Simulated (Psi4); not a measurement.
MP2, SCS-MP2 and SOS-MP2 from spin components

System: C$_{5}$H$_{13}$AlO (SMILES CC(C)[O][Al]([CH3])[CH3]), singlet, at a GFN2-xTB geometry (such geometries of metal compounds can be far from the true shape). Level: MP2/STO-3G in Psi4. Sums are taken with unrounded values, so a last digit can differ.

The Psi4 input:
```
memory 2 GB

molecule {
0 1
  Al   -0.09792000    0.50141924    1.18315613
  C    -0.80551154   -0.68509344    2.63031368
  H    -1.70087429   -1.22275385    2.30551218
  H    -1.06728339   -0.13809615    3.53712470
  H    -0.07732687   -1.45061954    2.91301206
  C     0.16092902    2.47864507    1.34635718
  H     1.20598460    2.76089778    1.18984149
  H    -0.13549367    2.86543267    2.32241152
  H    -0.41657519    3.02219174    0.59309319
  O     0.32197567   -0.20914425   -0.24662367
  C     0.57727883   -0.78671879   -1.48968187
  C     0.40900217    0.25571812   -2.59394843
  C    -0.35434283   -1.97690219   -1.71322839
  H     1.61882108   -1.14356193   -1.49146852
  H    -0.61791606    0.61489941   -2.60174635
  H     0.64587025   -0.17546140   -3.56314641
  H     1.06893275    1.09920765   -2.40620809
  H    -0.22974159   -2.69695160   -0.90810866
  H    -1.38727974   -1.63525927   -1.71514579
  H    -0.13409727   -2.45911436   -2.66208438
}

set basis sto-3g

energy('mp2')
print_variables()
```

It gave an SCF energy of -507.538927 Eh, a same-spin correlation energy of -0.040836 Eh and an opposite-spin one of -0.287040 Eh.

Task: Work out the MP2, SCS-MP2 (6/5 and 1/3) and SOS-MP2 (1.3 and 0) correlation and total energies.

Result: MP2: -0.287040 + (-0.040836) = -0.327876 Eh, total -507.866803 Eh, as the program printed. SCS-MP2: 1.2 × (-0.287040) + (-0.040836)/3 = -0.358060 Eh, total -507.896987 Eh. SOS-MP2: 1.3 × (-0.287040) = -0.373152 Eh, total -507.912079 Eh. Opposite spins carry 88 % of the MP2 correlation; same-spin pairs are already kept apart by exchange.
